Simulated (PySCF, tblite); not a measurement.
Isomers of [C7H16P]+ (charge +1). Computed with GFN2-xTB (tblite): harmonic, unscaled wavenumbers at the GFN2-xTB geometry, gas phase. Against measured fundamentals such values can be off by several per cent, at times by over 20. Modes of hydrogen on phosphorus can be 10 to 20 % off. One conformer each.

Electronic energies: PBE0/pcSseg-1 single points on the GFN2-xTB geometries (PySCF, gas phase).

```csv
SMILES,"electronic energy, lowest = 0 (kJ/mol)"
CC[C@@H]1[C@@H](CC)[PH+]1C,149.4
C[C@@H]1CCC[P@@H+](C)C1,0.0
C=C[P@H+](C)CCCC,113.9
CC(C)[C@@H]1CC[P@@H+]1C,98.3
```

Task: How do GFN2-xTB zero-point energies change the relative energies?

Result: 
```tsv
SMILES	ZPE (kJ/mol)	of it from modes above 1550 cm⁻¹	electronic (kJ/mol)	with ZPE, lowest = 0 (kJ/mol)	lowest mode (cm⁻¹)	rings
C[C@@H]1CCC[P@@H+](C)C1	558.8	282.5	0.0	0.0	95	1
CC(C)[C@@H]1CC[P@@H+]1C	553.5	283.9	98.3	93.0	81	1
C=C[P@H+](C)CCCC	547.4	294.2	113.9	102.5	41	0
CC[C@@H]1[C@@H](CC)[PH+]1C	550.4	284.5	149.4	141.1	67	1
```

The zero-point energies span 11.4 kJ/mol, from `C=C[P@H+](C)CCCC` to `C[C@@H]1CCC[P@@H+](C)C1`. The order is unchanged.

Task: And how do the electronic energies of GFN2-xTB itself compare?

Result: `C[C@@H]1CCC[P@@H+](C)C1` 0.0; `CC(C)[C@@H]1CC[P@@H+]1C` 92.6; `C=C[P@H+](C)CCCC` 143.7; `CC[C@@H]1[C@@H](CC)[PH+]1C` 164.8 kJ/mol, lowest = 0. Against the energies above, taken from the same isomer `C[C@@H]1CCC[P@@H+](C)C1`, the largest difference is 29.8 kJ/mol.

Task: What do entropy and thermal enthalpy add at 298.15 K and 1 bar (rigid rotor, harmonic oscillator, one conformer each)?

Result: 
```csv
SMILES,point group,symmetry number,S (J/(mol K)),H − H(0) (kJ/mol),ZPE + H − H(0) − TS (kJ/mol)
C[C@@H]1CCC[P@@H+](C)C1,C1,1,395.3,28.29,469.2
CC(C)[C@@H]1CC[P@@H+]1C,C1,1,416.1,30.74,460.2
C=C[P@H+](C)CCCC,C1,1,448.7,33.64,447.2
CC[C@@H]1[C@@H](CC)[PH+]1C,C1,1,438.9,33.01,452.5
```

Wall time of the runs with 24 atoms in the input, where recorded: PBE0/pcSseg-1 NMR shielding in PySCF (4 runs), 47 s to 1.8 min each. They ran on one thread of Arm Neoverse N1 or Arm Neoverse V2 (where recorded). Some hosts were shared, so the times are rough.
